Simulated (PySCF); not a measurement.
The PySCF input:
```python
from pyscf import gto, scf, mcscf
import numpy

mol = gto.M(
    atom='''
C     2.43585417    0.25820039   -0.30187887
O     1.06923049   -0.07999695   -0.64736465
C     0.15989273    0.05261656    0.22457531
O     0.01849444    0.43871794    1.31064734
O    -1.12080091   -0.53795150   -0.47714864
C    -2.39916201   -0.13617669    0.07708699
H     2.48167924    0.75994961    0.66350203
H     3.00919852   -0.66826957   -0.27987215
H     2.80800655    0.90597268   -1.09420875
H    -1.09012085   -0.44881684   -1.45238270
H    -2.29283014   -0.11441944    1.16188248
H    -2.70200913    0.84609141   -0.28379641
H    -3.12882563   -0.89450545   -0.20289748
''',
    basis='6-31g',
    charge=1,
    verbose=3,
)

mf = scf.RHF(mol)
mf.kernel()
mc = mcscf.CASSCF(mf, 3, 2)
mc.fix_spin_(ss=0.0)
mc.kernel()
occ = numpy.linalg.eigvalsh(mc.fcisolver.make_rdm1(mc.ci, mc.ncas, mc.nelecas))[::-1]
ss = mc.fcisolver.spin_square(mc.ci, mc.ncas, mc.nelecas)[0]
print('natural occupations', occ.round(4), ' <S^2>', round(ss, 4))
```

Problem. What does this run give for the SCF-reference HOMO energy, natural occupations of the active orbitals, SCF-reference Mulliken (on the basis functions themselves) charges in atom order, number of basis functions, SCF-reference HOMO-LUMO gap, nuclear repulsion energy?

Solution. 
The SCF-reference HOMO energy is -18.62 eV and the natural occupations of the active orbitals is 1.94, 0.06, 0.00. The SCF-reference Mulliken (on the basis functions themselves) charges in atom order comes out as C1 -0.20, O2 -0.64, C3 1.07, O4 -0.36, O5 -0.77, C6 -0.22, H7 0.25, H8 0.26, H9 0.26, H10 0.54, H11 0.29, H12 0.25, H13 0.27, the number of basis functions is 68 and the SCF-reference HOMO-LUMO gap comes out as 17.72 eV. The nuclear repulsion energy is 258.3827 Eh.
